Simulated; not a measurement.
Reaction (formal exchange of groups at the Si–O bond): `CO[SiH2]OC` + `C[S][GeH3]` → `CO[SiH2][S][GeH3]` + `COC`

Isolated molecules relaxed with PBE0-D4/def2-TZVP; ΔE leaves out vibrations. CCSD(T)/CBS is the MP2 limit (def2-TZVPP, def2-QZVPP) plus CCSD(T) − MP2 in def2-TZVPP, frozen cores. DFT in def2-TZVPP. B3LYP here is the variant with VWN-RPA as its local correlation; programs differ in this. For Ge outer-core shells are correlated without core-valence functions, which leaves a few kJ/mol of doubt a bond. Scalar relativity is left out up to krypton. One conformer a species, not always the lowest.

`CO[SiH2]OC`:

```xyz
13

C    -1.373    0.410    1.585
O    -0.661    1.087    0.574
Si    0.888    0.743    0.176
O     1.077   -0.739   -0.492
C     0.549   -1.099   -1.748
H    -0.772    0.296    2.495
H    -2.262    0.994    1.830
H    -1.687   -0.583    1.251
H     1.262    1.799   -0.795
H     1.740    0.712    1.389
H     1.032   -2.023   -2.072
H     0.737   -0.326   -2.503
H    -0.530   -1.271   -1.689
```

`C[S][GeH3]`:

Cartesian coordinates in Å:
```
C -1.182 -0.013 1.007
S -1.076 0.175 -0.794
Ge 1.117 0.022 -1.037
H -0.795 -0.981 1.328
H -2.239 0.044 1.266
H -0.651 0.788 1.521
H 1.402 0.160 -2.537
H 1.610 -1.339 -0.511
H 1.813 1.144 -0.244
```

`CO[SiH2][S][GeH3]`:

Cartesian coordinates in Å:
```
C 1.913 -1.008 0.213
O 0.617 -0.837 -0.314
Si -0.747 -0.971 0.592
S -2.339 -0.078 -0.473
Ge -1.308 1.859 -0.880
H 2.141 -2.068 0.367
H 2.035 -0.481 1.167
H 2.629 -0.600 -0.503
H -1.131 -2.386 0.831
H -0.498 -0.293 1.894
H -0.454 1.744 -2.148
H -0.434 2.224 0.330
H -2.425 2.894 -1.075
```

`COC`:

Cartesian coordinates in Å:
```
C -0.617 0.731 -0.659
O 0.277 0.663 0.415
C 0.649 -0.653 0.708
H -0.176 0.317 -1.578
H -0.858 1.781 -0.825
H -1.546 0.181 -0.447
H 1.150 -1.131 -0.147
H 1.340 -0.623 1.551
H -0.220 -1.267 0.983
```

```
             level  ΔE (kcal/mol)  difference from CCSD(T)/CBS
            PBE-D4           13.0                         -2.9
          B3LYP-D4           15.5                         -0.4
            r2SCAN           14.8                         -1.1
              PBE0           14.0                         -1.9
             B3LYP           16.4                          0.5
    MP2/def2-TZVPP           15.9                          0.0
   CCSD/def2-TZVPP           15.9                          0.0
CCSD(T)/def2-TZVPP           15.5                         -0.4
SCS-MP2/def2-QZVPP           16.7                          0.8
    CCSD/CBS(def2)           16.4                          0.5
       CCSD(T)/CBS           15.9                            0
```

Largest T1 diagnostic among the species: 0.011.

In def2-TZVPP, CCSD(T) changes the Hartree–Fock value by −1.9 kcal/mol (the triples alone add −0.5 kcal/mol) and MP2 changes it by −1.5 kcal/mol. The D4 term adds −1.0 kcal/mol with B3LYP and −0.6 kcal/mol with PBE0; it sums over pairs of atoms, weighted by their polarisabilities, and B3LYP, whose exchange is more repulsive, gets the larger term.

CCSD(T)/CBS has its own doubt, a few kJ/mol and more with outer-core shells, so smaller differences from it don't rank the levels.

Wall times of runs on species here (9 to 13 atoms): PBE0-D4/def2-TZVPP single point (4 runs), 1.1 to 3.3 s each on 2 to 4 threads, plus one NVIDIA H100 GPU for one of the runs; PBE-D4/def2-TZVPP single point (4 runs), 1.1 to 3.3 s each on 2 to 4 threads, plus one NVIDIA H100 GPU for one of the runs; B3LYP-D4/def2-TZVPP single point (4 runs), 1.3 to 5.5 s each on 2 to 4 threads, plus one NVIDIA H100 GPU for one of the runs; CCSD(T)/def2-TZVPP single point (4 runs), 7 s to 2.5 min each on 2 to 4 threads, plus one NVIDIA H100 GPU for one of the runs; PBE0-D4/def2-TZVP relaxation (4 runs), 6 to 53 s each on 2 to 4 threads, plus one NVIDIA H100 GPU for one of the runs; PBE0-D4/def2-TZVP vibrational analysis (3 runs), 36 s to 3.4 min each on 2 to 4 threads. They ran on various AMD EPYC, Arm Neoverse and Intel Xeon processors (where recorded). Some hosts and some GPUs were shared, so the times are rough. The program was a development build.
